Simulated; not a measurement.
Results of a calculation; reference values are marked as such.
Pb LXIII, 20 electrons, occupied as [Ne] 3s2 3p5.5 3d2 4s0.5 (fractional occupations, a model configuration).

Code: a radial shooting solver on a logarithmic mesh with Libxc functionals. Model: Dirac Kohn-Sham, LDA (Slater exchange, Perdew-Wang correlation), spin-unpolarised, spherical densities, point nucleus; open shells are shared between the two j in proportion to 2j + 1.

Energy parts (eV):
total: -456998.51
kinetic: 547491.34
electron-nucleus: -1051525.13
Hartree: 52600.61
exchange-correlation: -5565.32

Orbitals (lengths in bohr, moments of r in powers of bohr; <r^-3> diverges for s and p1/2; r(90%) holds 90 % of the orbital's charge):
orbital,occ.,eigenvalue (eV),<1/r>,<r^4>,<r^-3>,r(90%),small-component weight
1s1/2,2,-92654.05,101.4,3.536e-07,-,0.0294,9.79e-02
2s1/2,2,-20321.58,25.25,0.00004887,-,0.104,2.29e-02
2p1/2,2,-19744.02,25.15,0.00002869,-,0.0910,2.29e-02
2p3/2,4,-17525.33,20.11,0.00004572,23760,0.102,2.02e-02
3s1/2,2,-7827.773,9.863,0.001424,-,0.241,8.65e-03
3p1/2,1.83333,-7602.467,9.774,0.001191,-,0.231,8.57e-03
3p3/2,3.66667,-7032.524,8.417,0.001619,6525,0.249,7.86e-03
3d3/2,0.8,-6717.040,8.285,0.0009584,1172,0.220,7.65e-03
3d5/2,1.2,-6588.248,7.984,0.001050,959.2,0.225,7.47e-03
4s1/2,0.5,-4068.869,5.065,0.01684,-,0.442,4.33e-03

The highest occupied level is 4s1/2 at -4068.9 eV. Summed over all electrons, <r^2> = 0.3751 bohr^2, which gives a Langevin (diamagnetic) susceptibility term of -0.297 x 10^-6 cm^3/mol.

The run behind this needed 0.08 s of wall time on one thread (processor not recorded).
